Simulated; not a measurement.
Q: Species: Ac3+. Configuration: [Xe] 4f14 5d10 6s1.75 6p6 5f0.25 (fractional occupations, a model configuration). Method: Dirac Kohn-Sham, PBE, spin-unpolarised, spherical densities, finite nucleus; open shells fill j = l - 1/2 first; Fermi nuclear charge, rms radius 5.6697 fm; computed with a radial shooting solver on a logarithmic mesh with Libxc functionals. Some entries of the table are withheld. Estimate them.

| orbital | occ. | eigenvalue (Ry) | <r> (bohr) | <r^2> (bohr^2) |
|---|---|---|---|---|
| 1s1/2 | 2 | -7848.126 | 0.01434 | 0.0002874 |
| 2s1/2 | 2 | -1448.739 | 0.05946 | 0.004257 |
| 2p1/2 | 2 | -1396.642 | 0.04833 | 0.002951 |
| 2p3/2 | 4 | -1157.810 | 0.05815 | 0.004120 |
| 3s1/2 | 2 | -362.4119 | 0.1547 | 0.02752 |
| 3p1/2 | 2 | -338.4971 | 0.1455 | 0.02479 |
| 3p3/2 | 4 | -283.9645 | 0.1632 | 0.03097 |
| 3d3/2 | 4 | (1) | 0.1410 | 0.02335 |
| 3d5/2 | 6 | (2) | 0.1463 | 0.02500 |
| 4s1/2 | 2 | -91.23585 | 0.3376 | 0.1288 |
| 4p1/2 | 2 | -80.52550 | 0.3365 | 0.1290 |
| 4p3/2 | 4 | -66.55711 | 0.3723 | 0.1575 |
| 4d3/2 | 4 | -49.25063 | (3) | (4) |
| 4d5/2 | 6 | -46.66038 | (5) | (6) |
| 4f5/2 | 6 | -23.98374 | (7) | 0.1665 |
| 4f7/2 | 8 | -23.33134 | (8) | 0.1714 |
| 5s1/2 | 2 | -20.81025 | 0.7151 | 0.5718 |
| 5p1/2 | 2 | -16.77281 | 0.7479 | 0.6284 |
| 5p3/2 | 4 | -13.63999 | 0.8279 | 0.7695 |
| 5d3/2 | 4 | -7.73476 | 0.9444 | 1.014 |
| 5d5/2 | 6 | -7.28076 | 0.9739 | 1.079 |
| 6s1/2 | 1.75 | -4.54847 | 1.592 | 2.827 |
| 6p1/2 | 2 | -3.41341 | 1.778 | 3.537 |
| 6p3/2 | 4 | -2.89636 | 1.984 | 4.400 |
| 6d3/2 | 0 | -1.56720 | 2.689 | 8.150 |
| 5f5/2 | 0.25 | -1.55365 | 1.683 | 3.451 |
| 6d5/2 | 0 | -1.51795 | 2.767 | 8.625 |
| 5f7/2 | 0 | -1.51558 | 1.722 | 3.610 |
| 7s1/2 | 0 | -1.49852 | 3.483 | (9) |

A: 
(1) 3d3/2 eigenvalue (Ry): -245.2060
(2) 3d5/2 eigenvalue (Ry): -233.9533
(3) 4d3/2 <r> (bohr): 0.3710
(4) 4d3/2 <r^2> (bohr^2): 0.1587
(5) 4d5/2 <r> (bohr): 0.3819
(6) 4d5/2 <r^2> (bohr^2): 0.1680
(7) 4f5/2 <r> (bohr): 0.3761
(8) 4f7/2 <r> (bohr): 0.3816
(9) 7s1/2 <r^2> (bohr^2): 13.44

Cost: the calculation behind this took 0.21 s of wall time on one thread (processor not recorded).
